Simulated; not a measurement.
Reactions of `C[Si](C)(Cl)C=C[Si](F)(F)Cl`.

Program: an electronic-structure code. Geometries: PBE0-D4/def2-TZVP. ΔE: electronic, gas phase. CCSD(T)/CBS adds triple-zeta CCSD(T) − MP2 to the extrapolated MP2 energy (def2 sets, frozen cores). This one scheme is used for every species, atoms too. Double bonds are as drawn, so ΔE can hold a change between cis and trans. Open shells (•) are unrestricted, without spin–orbit coupling. Spin–orbit coupling would lower the free atoms: a little for C, Cl, F, Si. Each species was taken in one conformer, which may not be the lowest.

(1) Order these by ΔE at CCSD(T)/CBS, lowest first. (An estimate is asked.)
A. `C[Si](C)(Cl)/C=C\[Si](F)(F)Cl` + acetylene → `C#C[Si](C)(C)Cl` + `C=C[Si](F)(F)Cl`
B. `C[Si](C)(Cl)/C=C\[Si](F)(F)Cl` → 4 C• + 2 Cl• + 2 F• + 8 H• + 2 Si•
C. `C[Si](C)(Cl)/C=C\[Si](F)(F)Cl` + H₂O → `C[Si](C)(O)Cl` + `C=C[Si](F)(F)Cl`
D. `C[Si](C)(Cl)/C=C\[Si](F)(F)Cl` + CH₄ → chlorotrimethylsilane + `C=C[Si](F)(F)Cl`
E. `C[Si](C)(Cl)/C=C\[Si](F)(F)Cl` + PH₃ → `C[Si](C)(P)Cl` + `C=C[Si](F)(F)Cl`

Largest T1 diagnostic: 0.013, for `C#C`.

Results:

(1) C (-26.3 kcal/mol), A (-11.1 kcal/mol), E (-6.2 kcal/mol), D (-0.9 kcal/mol), B (+1754.3 kcal/mol).

Wall times of runs on species here: PBE0-D4/def2-TZVP vibrational analysis (8 runs), 0.8 s to 4.7 min each. They ran on 2 to 4 threads of various Arm Neoverse and Intel Xeon processors (where recorded). Some shared hosts; development build.
